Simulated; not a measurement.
Basis-set extrapolation for `CCB(F)CC` (PBE0-D4/def2-TZVP geometry, frozen core). Multiplicity 1, RHF reference.

```
                      def2-TZVPP   def2-QZVPP
                 HF  -281.608095  -281.621060
    MP2 correlation    -1.049643    -1.124106
CCSD(T) correlation    -1.145910      not run
```

Energies in hartree. Use E(X) = E(∞) + A·exp(−7.88·√X) for Hartree–Fock and E(X) = E(∞) + B·X^(−2.97) for correlation, with X = 3 and 4, and add CCSD(T) minus MP2 of the smaller set to the MP2 limit.

Q: What is the CCSD(T) energy at the basis-set limit?

A: HF limit: -281.621060 + (-0.012965) × 0.13774 = -281.62285. MP2 limit: -1.124106 + (-0.074463) × 0.74074 = -1.17926. Higher-order term: -1.145910 − (-1.049643) = -0.09627. Total: -282.89838 hartree, 379.1 kJ/mol below CCSD(T)/def2-TZVPP.

Wall times of runs on this molecule (16 atoms): PBE0-D4/def2-TZVPP single point, 3.3 s; CCSD(T)/def2-TZVPP single point, 5.1 min. They ran on 4 threads of Intel Xeon 6975P-C. The hosts were shared, so the times are rough. The program was a development build.
